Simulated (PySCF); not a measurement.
The PySCF input:
```python
from pyscf import gto, scf, dft, solvent

mol = gto.Mole()
mol.atom = '''
    Cl    1.881440   -2.020073   -0.393520
    Si    1.056413   -0.250167   -0.200565
    Cl    2.300462    1.222811    0.158836
    Si   -1.341391   -0.008769   -0.358511
    Cl   -2.119169   -0.886818    1.246068
    Cl   -1.729820    1.938485   -0.456753
    H    -1.669808   -0.699784   -1.601647
'''
mol.basis = '6-31g'
mol.charge = 1
mol.spin = 0
mol.verbose = 4
mol.build()

mf = dft.RKS(mol)
mf.xc = 'pbe0'
mf = mf.PCM()
mf.with_solvent.method = 'IEF-PCM'
mf.with_solvent.eps = 1.8819
mf.with_solvent.vdw_scale = 1.0
mf.kernel()
mf.analyze()
```

Task: What does this run give for the number of basis functions, HOMO-LUMO gap, nuclear repulsion energy, total energy?

Result: 
The number of basis functions is 80. The HOMO-LUMO gap comes out as 4.89 eV and the nuclear repulsion energy comes out as 674.8476 Eh. The total energy is -2419.1491 Eh.
